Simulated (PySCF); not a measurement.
The aim was a calculation of CH₄Si, charge +1, doublet, geometry from GFN2-xTB (a state made from the parent by changing its charge; the spin is typed, not shown lowest) with CCSD/6-31G (PySCF).

PySCF was given this input:
```python
from pyscf import gto, scf, cc

mol = gto.Mole()
mol.atom = '''
C    -1.22822450   -0.06393038   -0.03155835
Si    0.59642478    0.03104454    0.01532471
H    -1.86786667    0.79391978    0.15621786
H    -1.38924195   -0.33965477   -0.09695899
H     1.38525197   -1.17029396    0.24283199
H     1.26696403    1.30834460   -0.17468520
'''
mol.basis = '6-31g'
mol.charge = 1
mol.spin = 1
mol.verbose = 4
mol.build()

mf = scf.UHF(mol)
mf.kernel()

mycc = cc.CCSD(mf)
mycc.kernel()
print('E(CCSD) = %.10f' % mycc.e_tot)
mf.analyze()
```

The log (banner, timings and long lists left out):

```
PySCF version 2.14.0

[INPUT] verbose = 4
[INPUT] num. atoms = 6
[INPUT] num. electrons = 23
[INPUT] charge = 1
[INPUT] spin (= nelec alpha-beta = 2S) = 1
[INPUT] symmetry False subgroup None
[INPUT] Mole.unit = angstrom
[INPUT] Symbol           X                Y                Z      unit          X                Y                Z       unit  Magmom
[...]
nuclear repulsion = 57.2113984097575
number of shells = 20
number of NR pGTOs = 84
number of NR cGTOs = 30
basis = 6-31g
ecp = {}

******** <class 'pyscf.scf.uhf.UHF'> ********
method = UHF
initial guess = minao
damping factor = 0
level_shift factor = 0
DIIS = <class 'pyscf.scf.diis.CDIIS'>
diis_start_cycle = 1
diis_space = 8
diis_damp = 0
SCF conv_tol = 1e-09
SCF conv_tol_grad = None
SCF max_cycles = 50
direct_scf = True
direct_scf_tol = 1e-13
number electrons alpha = 12  beta = 11
Set gradient conv threshold to 3.16228e-05
init E= -327.285246822422

cycle= 1 E= -325.69077442752  delta_E= 1.59  |g|= 0.261  |ddm|= 3.06
cycle= 2 E= -325.748762688946  delta_E= -0.058  |g|= 0.0739  |ddm|= 1.17
cycle= 3 E= -325.753314033433  delta_E= -0.00455  |g|= 0.0277  |ddm|=  0.2
cycle= 4 E= -325.754094669085  delta_E= -0.000781  |g|= 0.00897  |ddm|= 0.0832
cycle= 5 E= -325.75429041011  delta_E= -0.000196  |g|= 0.00538  |ddm|= 0.03
cycle= 6 E= -325.75439764353  delta_E= -0.000107  |g|= 0.00173  |ddm|= 0.0326
cycle= 7 E= -325.754408003971  delta_E= -1.04e-05  |g|= 0.000436  |ddm|= 0.0116
cycle= 8 E= -325.754408506937  delta_E= -5.03e-07  |g|= 0.000149  |ddm|= 0.00218
cycle= 9 E= -325.754408575053  delta_E= -6.81e-08  |g|= 4.73e-05  |ddm|= 0.000795
cycle= 10 E= -325.754408581531  delta_E= -6.48e-09  |g|= 1.28e-05  |ddm|= 0.00023
cycle= 11 E= -325.754408581956  delta_E= -4.25e-10  |g|= 4.55e-06  |ddm|= 9.34e-05
Extra cycle  E= -325.754408581995  delta_E= -3.95e-11  |g|= 2.86e-06  |ddm|= 1.38e-05
converged SCF energy = -325.754408581995  <S^2> = 0.75756273  2S+1 = 2.0075485

******** <class 'pyscf.cc.uccsd.UCCSD'> ********
CC2 = 0
CCSD nocc = (np.int64(12), np.int64(11)), nmo = (30, 30)
max_cycle = 50
direct = 0
conv_tol = 1e-07
conv_tol_normt = 1e-06
diis_space = 6
diis_start_cycle = 0
diis_start_energy_diff = 1e+09
Init t2, MP2 energy = -0.109656086886309
Init E_corr(UCCSD) = -0.109656086896282
cycle = 1  E_corr(UCCSD) = -0.127072916097266  dE = -0.0174168292  norm(t1,t2) = 0.0622457
cycle = 2  E_corr(UCCSD) = -0.132754887947449  dE = -0.00568197185  norm(t1,t2) = 0.0274446
[...]
E(UCCSD) = -325.8911532109347  E_corr = -0.1367446289392517
E(CCSD) = -325.8911532109
Total Energy =                        -325.754408581995449
[...]
Two-electron Coulomb Energy =          197.756639053295117
DFT Exchange-Correlation Energy =      -27.079471727129174
**** MO energy ****
                             alpha | beta                alpha | beta
[...]
To work with the spin densities directly, `use mulliken_meta_spin()` only printing them here.

 ** Mulliken spin pop alpha/beta on meta-lowdin orthogonal AOs **
 ** Mulliken Spin Density (per AO)  **
spin_pop of  0 C 1s        0.00001
spin_pop of  0 C 2s        0.04562
spin_pop of  0 C 3s       -0.00137
spin_pop of  0 C 2px       0.03864
spin_pop of  0 C 2py       0.07408
spin_pop of  0 C 2pz       0.82436
spin_pop of  0 C 3px      -0.00023
spin_pop of  0 C 3py       0.00027
spin_pop of  0 C 3pz      -0.00011
spin_pop of  1 Si 1s        0.00000
spin_pop of  1 Si 2s        0.00000
spin_pop of  1 Si 3s       -0.00527
spin_pop of  1 Si 4s       -0.00139
spin_pop of  1 Si 2px      -0.00000
spin_pop of  1 Si 2py       0.00000
spin_pop of  1 Si 2pz       0.00000
spin_pop of  1 Si 3px      -0.03499
spin_pop of  1 Si 3py       0.00715
spin_pop of  1 Si 3pz       0.11792
spin_pop of  1 Si 4px      -0.00239
spin_pop of  1 Si 4py       0.00007
spin_pop of  1 Si 4pz       0.00047
spin_pop of  2 H 1s       -0.05154
spin_pop of  2 H 2s        0.00025
spin_pop of  3 H 1s       -0.00330
spin_pop of  3 H 2s        0.00123
spin_pop of  4 H 1s       -0.00426
spin_pop of  4 H 2s        0.00009
spin_pop of  5 H 1s       -0.00543
spin_pop of  5 H 2s        0.00010
 ** Mulliken Spin Density (per atom)  **
spin density of  0 C =      0.98127
spin density of  1 Si =      0.08157
spin density of  2 H =     -0.05128
spin density of  3 H =     -0.00207
spin density of  4 H =     -0.00417
spin density of  5 H =     -0.00532
 ** Mulliken pop alpha/beta on meta-lowdin orthogonal AOs **
 ** Mulliken pop       alpha | beta **
[...]
In total            12.00000 | 11.00000
 ** Mulliken atomic charges   ( Nelec_alpha | Nelec_beta ) **
charge of  0C =     -0.48031  (     3.73079      2.74952 )
charge of  1Si =      1.04867  (     6.51645      6.43488 )
charge of  2H =      0.25060  (     0.34906      0.40034 )
charge of  3H =      0.13936  (     0.42929      0.43136 )
charge of  4H =      0.02154  (     0.48715      0.49131 )
charge of  5H =      0.02015  (     0.48727      0.49259 )

WARN: System has nonzero charge 1; the dipole moment is origin-dependent.
Location of origin: [0. 0. 0.]

Dipole moment(X, Y, Z, Debye):  1.82342,  0.80270,  0.22831
```

Q: What went wrong, and how is it mended?

A: Atom 4 was placed far too close to atom 1. The run ends without an error, but with the wrong result: -325.89115 Eh against -328.86830 Eh for the correct input (2.98 Eh). Signs: nuclear repulsion 57.21 Eh in place of 49.42 Eh. Mend: move it back to a bonding distance.
```diff
 mol.atom = '''
-C    -1.22822450   -0.06393038   -0.03155835
-Si    0.59642478    0.03104454    0.01532471
-H    -1.86786667    0.79391978    0.15621786
-H    -1.38924195   -0.33965477   -0.09695899
-H     1.38525197   -1.17029396    0.24283199
-H     1.26696403    1.30834460   -0.17468520
+    C    -1.228225   -0.063930   -0.031558
+    Si    0.596425    0.031045    0.015325
+    H    -1.867867    0.793920    0.156218
+    H    -1.764949   -0.983012   -0.249560
+    H     1.385252   -1.170294    0.242832
+    H     1.266964    1.308345   -0.174685
 '''
```
